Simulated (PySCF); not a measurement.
Intended: NO$_{2}$, doublet, at a GFN2-xTB geometry, MN15/6-31G** run with PySCF.

Input for PySCF:
```python
from pyscf import gto, scf, dft

mol = gto.Mole()
mol.atom = '''
    O     1.09987865   -0.14484153    0.00060239
    N     0.00419222    0.29484101    0.01046273
    O    -1.10354684   -0.11314435   -0.00975728
'''
mol.basis = '6-31g**'
mol.spin = 1
mol.verbose = 4
mol.build()

mf = dft.UKS(mol)
mf.func = 'mn15'
mf.kernel()
mf.analyze()
```

The log (banner, timings and long lists left out):

```
PySCF version 2.14.0

[INPUT] verbose = 4
[INPUT] num. atoms = 3
[INPUT] num. electrons = 23
[INPUT] charge = 0
[INPUT] spin (= nelec alpha-beta = 2S) = 1
[INPUT] symmetry False subgroup None
[INPUT] Mole.unit = angstrom
[INPUT] Symbol           X                Y                Z      unit          X                Y                Z       unit  Magmom
[...]
nuclear repulsion = 65.5676698568754
number of shells = 18
number of NR pGTOs = 81
number of NR cGTOs = 42
basis = 6-31g**
ecp = {}

******** <class 'pyscf.dft.uks.UKS'> ********
method = UKS
initial guess = minao
damping factor = 0
level_shift factor = 0
DIIS = <class 'pyscf.scf.diis.CDIIS'>
diis_start_cycle = 1
diis_space = 8
diis_damp = 0
SCF conv_tol = 1e-09
SCF conv_tol_grad = None
SCF max_cycles = 50
direct_scf = True
direct_scf_tol = 1e-13
number electrons alpha = 12  beta = 11
XC library pyscf.dft.libxc version 7.1.2
    S. Lehtola, C. Steigemann, M. J. T. Oliveira, and M. A. L. Marques,  SoftwareX 7, 1–5 (2018)
XC functionals = LDA,VWN
    P. A. M. Dirac,  Math. Proc. Cambridge Philos. Soc. 26, 376 (1930)
    F. Bloch,  Z. Phys. 57, 545 (1929)
    S. H. Vosko, L. Wilk, and M. Nusair,  Can. J. Phys. 58, 1200 (1980)
radial grids:
    Treutler-Ahlrichs [JCP 102, 346 (1995); DOI:10.1063/1.469408] (M4) radial grids

becke partition: Becke, JCP 88, 2547 (1988); DOI:10.1063/1.454033
pruning grids: <function nwchem_prune>
grids dens level: 3
symmetrized grids: False
atomic radii adjust function: <function treutler_atomic_radii_adjust>
small_rho_cutoff = 0
<class 'pyscf.dft.uks.UKS'> does not have attributes  func
Set gradient conv threshold to 3.16228e-05
tot grids = 42072
init E= -204.217088955604

cycle= 1 E= -203.420081478211  delta_E= 0.797  |g|= 0.686  |ddm|= 1.76
cycle= 2 E= -202.665409124992  delta_E= 0.755  |g|= 1.59  |ddm|= 1.29
cycle= 3 E= -203.590223077527  delta_E= -0.925  |g|= 0.0519  |ddm|= 0.933
cycle= 4 E= -203.591056079905  delta_E= -0.000833  |g|= 0.0246  |ddm|= 0.0797
cycle= 5 E= -203.591320775187  delta_E= -0.000265  |g|= 0.00283  |ddm|= 0.0231
cycle= 6 E= -203.591323777317  delta_E= -3e-06  |g|= 0.000458  |ddm|= 0.00222
cycle= 7 E= -203.591323321202  delta_E= 4.56e-07  |g|= 0.00117  |ddm|= 0.00111
cycle= 8 E= -203.591323864072  delta_E= -5.43e-07  |g|= 0.00018  |ddm|= 0.00093
cycle= 9 E= -203.591323877747  delta_E= -1.37e-08  |g|= 1.33e-05  |ddm|= 0.000142
cycle= 10 E= -203.591323877877  delta_E= -1.3e-10  |g|= 3.68e-06  |ddm|= 1.96e-05
[...]
converged SCF energy = -203.591323877852  <S^2> = 0.75079935  2S+1 = 2.0007992
Total Energy =                        -203.591323877851949
[...]
Two-electron Coulomb Energy =          163.091247684309394
DFT Exchange-Correlation Energy =      -22.465184619803047
**** MO energy ****
                             alpha | beta                alpha | beta
[...]
To work with the spin densities directly, `use mulliken_meta_spin()` only printing them here.

 ** Mulliken spin pop alpha/beta on meta-lowdin orthogonal AOs **
 ** Mulliken Spin Density (per AO)  **
spin_pop of  0 O 1s       -0.00000
spin_pop of  0 O 2s        0.00241
spin_pop of  0 O 3s        0.00037
spin_pop of  0 O 2px      -0.00253
spin_pop of  0 O 2py       0.27829
spin_pop of  0 O 2pz      -0.00495
spin_pop of  0 O 3px       0.00066
spin_pop of  0 O 3py       0.00091
spin_pop of  0 O 3pz       0.00020
spin_pop of  0 O 3dxy      0.00015
spin_pop of  0 O 3dyz      0.00002
spin_pop of  0 O 3dz^2     0.00004
spin_pop of  0 O 3dxz     -0.00006
spin_pop of  0 O 3dx2-y2    0.00007
spin_pop of  1 N 1s       -0.00000
spin_pop of  1 N 2s        0.14866
spin_pop of  1 N 3s        0.01243
spin_pop of  1 N 2px      -0.00301
spin_pop of  1 N 2py       0.27750
spin_pop of  1 N 2pz       0.01070
spin_pop of  1 N 3px       0.00009
spin_pop of  1 N 3py       0.00050
spin_pop of  1 N 3pz       0.00023
spin_pop of  1 N 3dxy     -0.00027
spin_pop of  1 N 3dyz     -0.00030
spin_pop of  1 N 3dz^2     0.00064
spin_pop of  1 N 3dxz     -0.00002
spin_pop of  1 N 3dx2-y2    0.00166
spin_pop of  2 O 1s       -0.00000
spin_pop of  2 O 2s        0.00241
spin_pop of  2 O 3s        0.00037
spin_pop of  2 O 2px      -0.00187
spin_pop of  2 O 2py       0.27763
spin_pop of  2 O 2pz      -0.00494
spin_pop of  2 O 3px       0.00064
spin_pop of  2 O 3py       0.00094
spin_pop of  2 O 3pz       0.00020
spin_pop of  2 O 3dxy      0.00012
spin_pop of  2 O 3dyz      0.00002
spin_pop of  2 O 3dz^2     0.00004
spin_pop of  2 O 3dxz     -0.00005
spin_pop of  2 O 3dx2-y2    0.00009
 ** Mulliken Spin Density (per atom)  **
spin density of  0 O =      0.27560
spin density of  1 N =      0.44880
spin density of  2 O =      0.27560
 ** Mulliken pop alpha/beta on meta-lowdin orthogonal AOs **
 ** Mulliken pop       alpha | beta **
In total            12.00000 | 11.00000
 ** Mulliken atomic charges   ( Nelec_alpha | Nelec_beta ) **
charge of  0O =     -0.21033  (     4.24297      3.96737 )
charge of  1N =      0.42066  (     3.51407      3.06527 )
charge of  2O =     -0.21033  (     4.24297      3.96737 )
Dipole moment(X, Y, Z, Debye):  0.00247,  0.17354,  0.00616
```

**Question.** What went wrong, and how is it mended?

**Answer.** The functional was set on a name that is no attribute, so the default LDA ran. The run ends without an error, but with the wrong result: -203.59132 Eh against -204.84756 Eh for the correct input (788.3 kcal/mol). Signs: functional in use LDA,VWN in place of mn15. Mend: mf.xc.
```diff
 mf = dft.UKS(mol)
-mf.func = 'mn15'
+mf.xc = 'mn15'
 mf.kernel()
```
